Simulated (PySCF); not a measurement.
CH3S, doublet, geometry from GFN2-xTB; CCSD/3-21G in PySCF.

A correct input:

Input for PySCF:
```python
from pyscf import gto, scf, cc

mol = gto.M(
    atom='''
C    -1.10429770   -0.03302885   -0.00267183
S     0.68716345    0.02055263    0.00166258
H    -1.43620067   -0.64745027   -0.83576429
H    -1.44603175   -0.46206884    0.93586897
H    -1.48659665    0.97885016   -0.11067499
''',
    basis='3-21g',
    spin=1,
    verbose=4,
)

mf = scf.UHF(mol)
mf.kernel()

mycc = cc.CCSD(mf)
mycc.kernel()
print('E(CCSD) = %.10f' % mycc.e_tot)
mf.analyze()
```

It converges to -435.09925 Eh.

Edit:
```diff
-H    -1.48659665    0.97885016   -0.11067499
 ''',
```

**Question.** Predict the outcome of the edited job.

**Answer.** The line of atom 5 (H) was lost. The program stops before any SCF cycle: `RuntimeError: Electron number 24 and spin 1 are not consistent`.

Edit:
```diff
 mf = scf.UHF(mol)
-mf.kernel()
+mf.kernel
+print('E =', mf.e_tot)
 print('E(CCSD) = %.10f' % mycc.e_tot)
-mf.analyze()
```

**Question.** What happens when this is run?

**Answer.** mf.kernel was named but not called. The script prints E = 0, as no SCF has run by then; the correlated step runs the SCF itself and ends at -435.09925 Eh, so the printed SCF energy alone is wrong.

Edit:
```diff
     atom='''
-C    -1.10429770   -0.03302885   -0.00267183
+C    -1.10429770   -0.03302885
```

**Question.** Predict the outcome of the edited job.

**Answer.** The z coordinate of atom 1 was lost. The program stops before any SCF cycle: `ValueError: Zmatrix format error at L1 S     0.68716345    0.02055263    0.00166258`.

Edit:
```diff
     basis='3-21g',
-    spin=1,
+    spin=3,
 )
```

**Question.** Predict the outcome of the edited job.

**Answer.** The spin was typed as 3, another state of the same parity. The run ends without an error, but with the wrong result: -434.86802 Eh against -435.09925 Eh for the correct input (145.1 kcal/mol). Signs: electrons (alpha, beta) 14, 11 in place of 13, 12; <S^2> 3.75 in place of 0.75.
